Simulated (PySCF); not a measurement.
## Po⁷⁶⁺: ionisation energy

Po⁷⁶⁺ [He] 2s2 2p4 [2p1/2^2 2p3/2^2, M_J = 2] → Po⁷⁷⁺ [He] 2s2 2p3 [2p1/2^2 2p3/2^1, M_J = 3/2], as a difference of total energies. Computed with PySCF 2.14 in an uncontracted even-tempered set (16 s from 67 bohr⁻², ratio 2.4; 13 p from 87 bohr⁻², ratio 2.4; 5 d from 290 bohr⁻², ratio 2.6; 4 f from 440 bohr⁻², ratio 2.6), with the two-component X2C-1e Hamiltonian. Correlated levels: nothing frozen; the 22 highest virtual spinors dropped. "Screened" scales the spin-orbit matrix elements by Boettger's factors to mimic the two-electron term; Breit and QED terms are absent.

| method | ionisation energy (eV) |
| --- | --- |
| GHF (spin-free) | 22152.2 |
| GMP2 (spin-free) | 22154.1 |
| GHF (screened spin-orbit) | 21492.1 |
| GMP2 (screened spin-orbit) | 21492.7 |

For this ion Breit and QED terms and the two-electron picture change, all absent here, outweigh the correlation shift from GHF to GMP2.

The spin-free rows relax to the high-spin LS determinant and lack the spin-orbit shift.

The labels give the starting determinants; with spin-orbit coupling the two ends relaxed to ⟨J²⟩ = 6.00, ⟨L²⟩ = 3.33, ⟨S²⟩ = 1.38 and ⟨J²⟩ = 3.75, ⟨L²⟩ = 2.64, ⟨S²⟩ = 1.45.

For comparison: 21470 ± 110 eV (theoretical estimate listed by NIST; NIST Atomic Spectra Database, ionization energies).
